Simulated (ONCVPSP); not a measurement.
# Varying the ONCV potential for neptunium

Base potential:

```
Element                 : neptunium
Generator               : ONCVPSP 4.0.1
Type                    : optimised norm-conserving Vanderbilt (ONCV)
Functional              : LDA (Perdew-Zunger)
Relativity              : scalar-relativistic
Frozen core             : [Xe] 4f14 5d10
Valence charge          : 15
Reference configuration : 5f4 6s2 6p6 6d1 7s1.75 7p0.25
Partial waves           : 6s+7s: rc 2.40 bohr, ncon 5, nbas 10, qcut 5.5 1/bohr, 2 projectors; 6p+7p: rc 2.70 bohr, ncon 3, nbas 6, qcut 5.5 1/bohr, 2 projectors; 6d: rc 3.35 bohr, ncon 4, nbas 8, qcut 4.3 1/bohr, 3 projectors, debl 3 Ha; 5f: rc 1.90 bohr, ncon 5, nbas 9, qcut 10.2 1/bohr, 2 projectors, debl 1.6 Ha
Local potential         : polynomial inside 1.50 bohr (lpopt 5, dvloc0 0 Ha)
Core correction         : polynomial model core, fcfact 0.55
```

Cutoffs, loose and tight: the cutoffs (Ha) at which the residual kinetic energy of the hardest occupied pseudo-wave falls to 1 and 0.1 mHa per electron. They do not see the model core or the augmentation charge, which bear on the density cutoff. Test errors are all-electron minus pseudo excitation energies from the reference, over the configurations 5f4 6s2 6p6 6d1 7s2 7p0; 5f4 6s2 6p6 6d1 7s1 7p0; 5f4 6s2 6p6 6d1 7s0 7p0; 5f4 6s2 6p6 6d0 7s0 7p0. A dash means not determined; rows that change the core or the reference have their own tests. The largest error is taken over the tests solved by every variant that gives reliable tests at all: 5f4 6s2 6p6 6d1 7s0 7p0; 5f4 6s2 6p6 6d1 7s1 7p0; 5f4 6s2 6p6 6d1 7s2 7p0.

A true bound ghost makes a file unfit for plane-wave use even where its test errors are small: the radial tests pick states by their node count and pass the ghost by.

```csv
change,outcome,"cutoff, loose","cutoff, tight",bound ghosts,GHOST(+) flags above zero,largest test error (meV)
base,generated,39 Ha,43 Ha,s,"p, d",-10
d: debl 0.15,generated,39 Ha,43 Ha,s,p,-11
d: debl 0.4,generated,39 Ha,43 Ha,s,p,-11
d: debl 0.6,generated,39 Ha,43 Ha,s,"p, d",-11
d: debl 1,generated,39 Ha,43 Ha,s,p,-11
d: debl 1.6,generated,39 Ha,43 Ha,s,"p, d",-11
d: debl 2.4,generated,39 Ha,43 Ha,s,"p, d",-11
```

Task: What comes out with this change to the base: d: debl 4.45?

Result: outcome: generated; cutoff, loose: 39 Ha; cutoff, tight: 43 Ha; bound ghosts: s; GHOST(+) flags above zero: p, d; largest test error (meV): -55.

Reading the sweep of the debl of the d channel (base included, trends over the rows without a ghost): Bound ghosts are found at 0.15, 0.4, 0.6, 1, 1.6, 2.4, 3, 4.45 Ha. Every judged row has one, so this setting neither creates nor removes them.

Timing: 8 timed runs behind this took 10 to 11 s of wall time each (median 11 s), on one thread (processor not recorded).
